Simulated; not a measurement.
Lr XCIV, 10 electrons, occupied as [Ne] (the NIST ground configuration).

Method: Dirac Kohn-Sham, BLYP, spin-unpolarised, spherical densities, point nucleus; computed with a radial shooting solver on a logarithmic mesh with Libxc functionals.

Energy parts (eV):
total: -650194.09
kinetic: 941503.49
electron-nucleus: -1620635.45
Hartree: 35127.46
exchange-correlation: -6189.59

Orbitals (lengths in bohr, moments of r in powers of bohr):
orbital	occ.	eigenvalue (eV)	<1/r>	small-component weight
1s1/2	2	-164572.3	155.0	1.68e-01
2s1/2	2	-40113.00	40.80	4.15e-02
2p1/2	2	-39288.32	40.49	4.14e-02
2p3/2	4	-32221.85	26.44	3.35e-02

The highest occupied level is 2p3/2 at -32222 eV. For comparison, the ionisation energy in NIST's Atomic Spectra Database is 32400 eV (theoretical). In exact Kohn-Sham theory the highest level is minus the ionisation energy, but local and semilocal functionals leave it too shallow, through self-interaction and a potential that decays too fast; potentials with the right tail come closer. The density falls to 0.001 e/bohr^3 at r = 0.23 bohr. Summed over all electrons, <r^2> = 0.02038 bohr^2, which gives a Langevin (diamagnetic) susceptibility term of -0.0161 x 10^-6 cm^3/mol.

The run behind this took 0.06 s on one thread (processor not recorded).
